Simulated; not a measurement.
The numbers below are computed, except where a source is named.
Problem. Coherent X-ray form factor from a spherical all-electron density. Level of theory: non-relativistic Kohn-Sham, PBE, spin-polarised, spherical densities, point nucleus (a radial shooting solver on a logarithmic mesh with Libxc functionals).

sin(theta)/lambda (1/angstrom)  f0 (electrons)
0.05                                   100.587
0.1                                     97.095
0.15                                    92.727
0.2                                     88.048
0.25                                    83.231
0.3                                     78.431
0.4                                     69.527
0.5                                     61.995
0.6                                     55.731
0.8                                     46.072
1                                       39.230
1.25                                    33.085
1.5                                     28.149
2                                       20.138

The species is in the configuration that NIST lists as its ground one. Which atom or ion scatters so?

Solution. The lawrencium ion Lr+, [Rn] 5f14 7s2. Extrapolating in s^2 from the first two rows gives f0(0) = 101.8, near the electron count 102; among species with that count, the fall with angle is slower the higher Z, and the table is that of Z = 103; from so few rows the species is fixed only to a neighbour or two.

Cost: the calculation behind this took 0.37 s of wall time on one thread (processor not recorded).
